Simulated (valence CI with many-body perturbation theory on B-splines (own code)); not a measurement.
## Level structure of Bh XXV

Computed by configuration interaction combined with many-body perturbation theory (CI+MBPT): five valence electrons over a frozen Dirac-Fock core [Xe] 4f14 5d10, a basis of 7 s, 7 p, 7 d, 7 f, 4 g, 2 h functions for each j, with the one-electron correlation potential Σ1, the two-electron term Σ2, the three-electron term Σ3, Breit, model QED; selected CI, second order for the rest, scaled by the run's own slope (own B-spline code, finite nucleus).

No measured levels were compared; by estimate terms of the open shell hold to a few per cent of their energy, and close levels can change places; configurations with another count of f electrons can be misplaced by thousands of cm⁻¹. Among the levels kept, up to 1000 cm⁻¹ of a level comes from second order outside the variational space, and about a tenth of that is noise between levels of different J, which matters for small intervals. The start configuration was taken from a lighter ion of the sequence.

Levels 46 to 90 of 207, with energies above the lowest level, (5f5/2^3 6s^2) J=9/2. "Leading %" is the weight of the configuration and term that name the level; weights of strongly mixed levels are sums over their largest components and can fall short. In the jj column 3d3/2^4 stands for four electrons in 3d with j = 3/2. Lifetimes count E1, E2, E3, M1 and M2 decay at the calculated energies, and are blank where another channel may lead or the interval is too uncertain; long ones can be off by a factor of two.

| No. | Configuration | Term | J | E (cm⁻¹) | Leading % | Second component | g | Lifetime | Leading jj |
| --- | --- | --- | --- | --- | --- | --- | --- | --- | --- |
| 46 | 5f3 6s2 | 2I° | 13/2 | 127360 | 86 | 12 % 5f3 6s2 2K° | 1.057 | 904 μs | 5f5/2 5f7/2^2 6s^2 (97 %) |
| 47 | 5f4 6s | 4L | 13/2 | 129380 | 44 | 15 % 5f4 6s 2K | 0.926 | 73.6 μs | 5f5/2^3 5f7/2 6s (84 %) |
| 48 | 5f3 6s2 | 2D° | 3/2 | 129850 | 46 | 36 % 5f3 6s2 4D° | 1.009 | 226 μs | 5f5/2 5f7/2^2 6s^2 (94 %) |
| 49 | 5f4 6s | 2G | 7/2 | 130710 | 31 | 21 % 5f4 6s 6G | 0.960 | 14.4 μs | 5f5/2^3 5f7/2 6s (78 %) |
| 50 | 5f3 6s2 | 2L° | 17/2 | 130760 | 99 |  | 1.057 | 1.03 ms | 5f5/2 5f7/2^2 6s^2 (99 %) |
| 51 | 5f4 6s | 4F | 3/2 | 132090 | 34 | 33 % 5f4 6s 2D | 0.587 | 5.03 μs | 5f5/2^3 5f7/2 6s (88 %) |
| 52 | 5f4 6s | 4M | 15/2 | 132090 | 39 | 29 % 5f4 6s 2L | 0.950 | 28.1 μs | 5f5/2^3 5f7/2 6s (91 %) |
| 53 | 5f4 6s | 4G | 5/2 | 134620 | 41 | 15 % 5f4 6s 4F | 0.905 | 4.04 μs | 5f5/2^3 5f7/2 6s (88 %) |
| 54 | 5f4 6s | 4G | 11/2 | 134940 | 28 | 18 % 5f4 6s 6F | 1.192 | 8.91 μs | 5f5/2^3 5f7/2 6s (73 %) |
| 55 | 5f3 6s2 | 2F° | 5/2 | 135040 | 49 | 30 % 5f3 6s2 4D° | 0.996 | 177 μs | 5f5/2 5f7/2^2 6s^2 (96 %) |
| 56 | 5f4 6s | 2F | 5/2 | 136210 | 29 | 23 % 5f4 6s 4G | 1.003 | 2.48 μs | 5f5/2^3 5f7/2 6s (78 %) |
| 57 | 5f4 6s | 4F | 3/2 | 139080 | 20 | 16 % 5f4 6s 2P | 1.219 | 12.6 μs | 5f5/2^3 5f7/2 6s (90 %) |
| 58 | 5f4 6s | 6F | 9/2 | 140120 | 34 | 20 % 5f4 6s 6G | 1.293 | 6.84 μs | 5f5/2^3 5f7/2 6s (61 %) |
| 59 | 5f4 6s | 4I | 9/2 | 142030 | 31 | 16 % 5f4 6s 2H | 0.968 | 8.82 μs | 5f5/2^3 5f7/2 6s (89 %) |
| 60 | 5f3 6s2 | 2G° | 9/2 | 147460 | 73 | 10 % 5f3 6s2 4F° | 1.115 | 336 μs | 5f5/2 5f7/2^2 6s^2 (57 %) |
| 61 | 5f3 6s2 | 2G° | 7/2 | 147780 | 44 | 38 % 5f3 6s2 2F° | 1.056 | 287 μs | 5f5/2 5f7/2^2 6s^2 (57 %) |
| 62 | 5f4 6s | 6D | 3/2 | 148760 | 61 | 24 % 5f4 6s 4P | 1.741 | 23.5 μs | 5f5/2^3 5f7/2 6s (85 %) |
| 63 | 5f3 6s2 | 2K° | 15/2 | 149390 | 55 | 26 % 5f3 6s2 4I° | 1.077 | 260 μs | 5f7/2^3 6s^2 (85 %) |
| 64 | 5f4 6s | 6I | 13/2 | 149720 | 31 | 28 % 5f4 6s 2K | 1.049 | 14.7 μs | 5f5/2^2 5f7/2^2 6s (59 %) |
| 65 | 5f4 6s | 6I | 15/2 | 153440 | 45 | 27 % 5f4 6s 4L | 1.095 | 30.3 μs | 5f5/2^2 5f7/2^2 6s (62 %) |
| 66 | 5f4 6s | 4I | 11/2 | 153740 | 29 | 17 % 5f4 6s 6I | 1.033 | 18.5 μs | 5f5/2^2 5f7/2^2 6s (71 %) |
| 67 | 5f4 6s | 2G | 7/2 | 153800 | 26 | 19 % 5f4 6s 4F | 0.988 | 1.74 μs | 5f5/2^3 5f7/2 6s (89 %) |
| 68 | 5f4 6s | 4F | 9/2 | 154590 | 22 | 20 % 5f4 6s 6G | 1.226 | 3.79 μs | 5f5/2^3 5f7/2 6s (68 %) |
| 69 | 5f3 6s2 | 2F° | 7/2 | 155810 | 59 | 29 % 5f3 6s2 2G° | 1.082 | 211 μs | 5f5/2 5f7/2^2 6s^2 (84 %) |
| 70 | 5f4 6s | 6D | 7/2 | 156880 | 29 | 18 % 5f4 6s 4F | 1.288 | 3.63 μs | 5f5/2^3 5f7/2 6s (53 %) |
| 71 | 5f4 6s | 6G | 11/2 | 157010 | 30 | 19 % 5f4 6s 6F | 1.220 | 9.39 μs | 5f5/2^2 5f7/2^2 6s (52 %) |
| 72 | 5f4 6s | 6D | 5/2 | 157390 | 49 | 11 % 5f4 6s 4F | 1.485 | 3.05 μs | 5f5/2^2 5f7/2^2 6s (50 %) |
| 73 | 5f4 6s | 6I | 17/2 | 157650 | 38 | 32 % 5f4 6s 4M | 1.121 | 33.7 μs | 5f5/2^2 5f7/2^2 6s (73 %) |
| 74 | 5f4 6s | 6G | 13/2 | 160590 | 36 | 35 % 5f4 6s 4H | 1.223 | 4.95 μs | 5f5/2^3 5f7/2 6s (60 %) |
| 75 | 5f3 6s2 | 2G° | 9/2 | 161230 | 57 | 27 % 5f3 6s2 2H° | 1.085 | 249 μs | 5f7/2^3 6s^2 (61 %) |
| 76 | 5f4 6s | 4H | 9/2 | 161490 | 28 | 18 % 5f4 6s 6G | 1.122 | 9.79 μs | 5f5/2^2 5f7/2^2 6s (84 %) |
| 77 | 5f4 6s | 2G | 7/2 | 163470 | 23 | 19 % 5f4 6s 4G | 1.042 | 3.24 μs | 5f5/2^2 5f7/2^2 6s (80 %) |
| 78 | 5f5 | 4G° | 5/2 | 163810 | 36 | 27 % 5f5 6H° | 0.671 | 4.75 μs | 5f5/2^5 (88 %) |
| 79 | 5f4 6s | 6F | 3/2 | 164320 | 28 | 20 % 5f4 6s 2D | 1.061 | 5.09 μs | 5f5/2^2 5f7/2^2 6s (83 %) |
| 80 | 5f4 6s | 2D | 5/2 | 164340 | 29 | 26 % 5f4 6s 6F | 1.061 | 2.84 μs | 5f5/2^2 5f7/2^2 6s (79 %) |
| 81 | 5f4 6s | 4P | 1/2 | 165420 | 29 | 22 % 5f4 6s 6D | 1.603 | 6.11 μs | 5f5/2^2 5f7/2^2 6s (51 %) |
| 82 | 5f4 6s | 4I | 11/2 | 166250 | 35 | 17 % 5f4 6s 6F | 1.111 | 7.14 μs | 5f5/2^2 5f7/2^2 6s (80 %) |
| 83 | 5f4 6s | 4I | 13/2 | 166350 | 44 | 29 % 5f4 6s 4L | 0.997 | 50.8 μs | 5f5/2^2 5f7/2^2 6s (91 %) |
| 84 | 5f3 6s2 | 2H° | 11/2 | 166570 | 53 | 28 % 5f3 6s2 4G° | 1.111 | 232 μs | 5f7/2^3 6s^2 (91 %) |
| 85 | 5f3 6s2 | 2D° | 3/2 | 166820 | 46 | 36 % 5f3 6s2 2P° | 1.089 | 179 μs | 5f7/2^3 6s^2 (96 %) |
| 86 | 5f4 6s | 4F | 9/2 | 168040 | 27 | 16 % 5f4 6s 4H | 1.137 | 14.3 μs | 5f5/2^2 5f7/2^2 6s (80 %) |
| 87 | 5f4 6s | 4P | 1/2 | 169970 | 32 | 28 % 5f4 6s 4D | 1.139 | 1.79 μs | 5f5/2^2 5f7/2^2 6s (46 %) |
| 88 | 5f4 6s | 6S | 5/2 | 170440 | 23 | 17 % 5f4 6s 2D | 1.447 | 13.2 μs | 5f5/2^2 5f7/2^2 6s (69 %) |
| 89 | 5f4 6s | 4K | 11/2 | 170690 | 28 | 17 % 5f4 6s 2I | 0.984 | 2.19 μs | 5f5/2^3 5f7/2 6s (73 %) |
| 90 | 5f4 6s | 4M | 15/2 | 170850 | 33 | 23 % 5f4 6s 2K | 1.013 | 72.0 μs | 5f5/2^2 5f7/2^2 6s (97 %) |

Where two levels of one J and parity lie close, their mixing, g and order are uncertain.

Cost: the run behind this took 31 min of wall time on one thread of Intel Xeon at 2.3 GHz. The host was shared with other jobs, which can slow a run.
